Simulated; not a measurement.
CH$_{7}$FGeSi, SMILES `[CH3][GeH]([F])[SiH3]`. Charge 0, multiplicity 1.

```xyz
11

C     0.019   -1.685   -0.683
Ge   -0.811   -0.063   -0.005
F    -1.581   -0.523    1.505
Si    0.710    1.692    0.554
H     0.782   -2.036    0.013
H     0.485   -1.494   -1.652
H    -0.738   -2.461   -0.802
H    -1.969    0.399   -0.914
H     1.739    1.179    1.495
H    -0.018    2.826    1.177
H     1.382    2.165   -0.687
```

Problem. List the harmonic frequencies (cm⁻¹, unscaled) at PBE0-D4/def2-TZVP. (An estimate is asked.)

Solution. Computed: 82, 109, 122, 146, 195, 351, 477, 500, 610, 655, 669, 716, 799, 846, 882, 935, 937, 1262, 1447, 1453, 2124, 2216, 2232, 2241, 3063, 3154, 3163.

Problem. Is this a minimum?

Solution. Yes, all 27 modes are real.

Problem. Give the ideal-gas thermochemistry at 298.15 K and 1 bar (rigid rotor, harmonic oscillator; point group C1, symmetry number 1).

Solution. Zero-point energy 187.7 kJ/mol; H(298) − E = 210.9 kJ/mol; entropy 366.8 J/(mol·K), of which translation 170.4, rotation 113.2, vibration 83.2; G(298) − E = 101.6 kJ/mol. Modes under 100 cm⁻¹ are hindered rotations or soft bends, so the harmonic entropy is rough.

Problem. Rotational constants (cm⁻¹)?

Solution. 0.1656, 0.07986, 0.06313.

Wall times of runs on this molecule (11 atoms): PBE0-D4/def2-TZVP relaxation, 45 s; PBE0-D4/def2-TZVP vibrational analysis, 2.5 min. They ran on 4 threads of Arm Neoverse V1. The hosts were shared, so the times are rough. The program was a development build.
